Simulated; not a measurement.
Reaction (formal exchange of groups at a Te–Si bond): `C[SiH2][Te][SiH3]` + `[CH3][AlH2]` → `[CH3][AlH][Te][SiH3]` + `C[SiH3]`

Computed with an electronic-structure code on PBE0-D4/def2-TZVP structures; ΔE is electronic, products minus reactants. CCSD(T)/CBS adds triple-zeta CCSD(T) − MP2 to the extrapolated MP2 energy (def2 sets, frozen cores). This one scheme is used for every species. Functionals use def2-TZVPP. B3LYP here is the variant with VWN-RPA as its local correlation; programs differ in this. def2 core potentials past Kr. For Te outer-core shells are correlated without core-valence functions, which leaves a few kJ/mol of doubt a bond. One conformer a species, not always the lowest.

```csv
level,ΔE (kJ/mol)
PBE0,-68.3
B3LYP,-68.6
SCS-MP2/def2-TZVPP,-69.4
MP2/CBS(def2),-66.6
```

Task: What does CCSD(T)/CBS give? (An estimate is asked.)

Result: The calculation gave: -67.4 kJ/mol. The listed levels differ from it by -0.9, -1.2, -2.0, 0.8 kJ/mol.

Largest T1 diagnostic among the species: 0.011.

The D4 term adds +3.7 kJ/mol with B3LYP and +2.0 kJ/mol with PBE0; it sums over pairs of atoms, weighted by their polarisabilities, and B3LYP, whose exchange is more repulsive, gets the larger term.

CCSD(T)/CBS has its own doubt, a few kJ/mol and more with outer-core shells, so smaller differences from it don't rank the levels.

Wall-clock times of runs on species here (7 to 12 atoms): PBE0-D4/def2-TZVPP single point (4 runs), 0.7 to 5.5 s each; CCSD(T)/def2-TZVPP single point (4 runs), 3.9 s to 4.3 min each. They ran on 2 to 4 threads of Arm Neoverse V1 or Arm Neoverse V2 (where recorded). Some hosts were shared, and the program was a development build.
